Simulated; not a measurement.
Reactions of `O[SiH](F)CCl`.

Gas-phase electronic energies from the program, PBE0-D4/def2-TZVP geometries. CCSD(T)/CBS is the MP2 limit (def2-TZVPP, def2-QZVPP) plus CCSD(T) − MP2 in def2-TZVPP, frozen cores. This one scheme is used for every species. For Se outer-core shells are correlated without core-valence functions, which leaves a few kJ/mol of doubt a bond. Scalar relativity is left out up to krypton. Each species was taken in one conformer, which may not be the lowest.

Question: Order these by ΔE at CCSD(T)/CBS, lowest first. (Best estimate.)
A. `O[SiH](F)CCl` + NH₃ → `N[SiH](O)CCl` + H–F
B. `O[SiH](F)CCl` + H₂ → `O[SiH2]CCl` + H–F
C. `O[SiH](F)CCl` + `C[SeH]` → `C[Se][SiH](O)F` + `CCl`
D. `O[SiH](F)CCl` + H₂ → `C[SiH](O)F` + HCl

Answer: D (-1.00 eV), C (-0.70 eV), A (+0.87 eV), B (+1.40 eV).

Largest T1 diagnostic: 0.011, for `C[SiH](O)F`.

Wall times of runs on species here: MP2/def2-QZVPP single point (6 runs), 9.5 to 35 s each. They ran on 2 to 4 threads of Arm Neoverse V1 or Arm Neoverse V2 (where recorded). Some shared hosts; development build.
